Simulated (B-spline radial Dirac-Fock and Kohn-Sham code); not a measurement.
**What relativity does to the binding energies of Ac²⁹⁺**

System: Ac²⁹⁺, [Kr] 4d10 4f14.

Both columns are ΔSCF binding energies of the configuration average from a B-spline atomic structure program: non-relativistic Hartree-Fock with a point nucleus, and Dirac-Fock with a finite nucleus and the Coulomb interaction alone, averaged over the two j levels with weights 2j+1.

| shell | Hartree-Fock (eV) | Dirac-Fock (eV) | shift (eV) | shift (%) |
| --- | --- | --- | --- | --- |
| 1s | 95150.4 | 108268.3 | +13117.90 | +13.79 |
| 2s | 17171.0 | 20782.3 | +3611.28 | +21.03 |
| 2p | 16596.7 | 17847.8 | +1251.09 | +7.54 |
| 3s | 4904.6 | 5842.3 | +937.75 | +19.12 |
| 3p | 4626.9 | 4996.3 | +369.41 | +7.98 |
| 3d | 4114.9 | 4104.9 | -10.05 | -0.24 |
| 4s | 1796.9 | 2062.5 | +265.59 | +14.78 |
| 4p | 1669.0 | 1775.7 | +106.74 | +6.40 |
| 4d | 1433.2 | 1438.1 | +4.88 | +0.34 |
| 4f | 1108.4 | 1091.1 | -17.29 | -1.56 |

Relativity binds 1s, 2s, 2p, 3s, 3p, 4s, 4p, 4d more strongly, among those listed most of all 2s in relative terms, and 3d, 4f more weakly, because the contracted s and p shells screen the nucleus better.

Values without a named source are computed, but for edge energies of neutral atoms, which are taken from tables.
